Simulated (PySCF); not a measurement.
PySCF was given this input:
```python
from pyscf import gto, scf, dft

mol = gto.Mole()
mol.atom = '''
    Te    0.000000    0.000000    0.000000
'''
mol.basis = 'def2-svp'
mol.ecp = {'Te': 'def2-svp'}
mol.charge = 0
mol.spin = 2
mol.verbose = 5
mol.build()

mf = dft.UKS(mol)
mf.xc = 'm062x'
mf.kernel()
```

Give the <S^2> at the level PySCF with M062X/def2-SVP.

2.006

Estimate the HOMO energy that M062X/def2-SVP returns for this input.

-7.03 eV

These values belong to the state on which the SCF converged, which isn't shown to be the lowest.
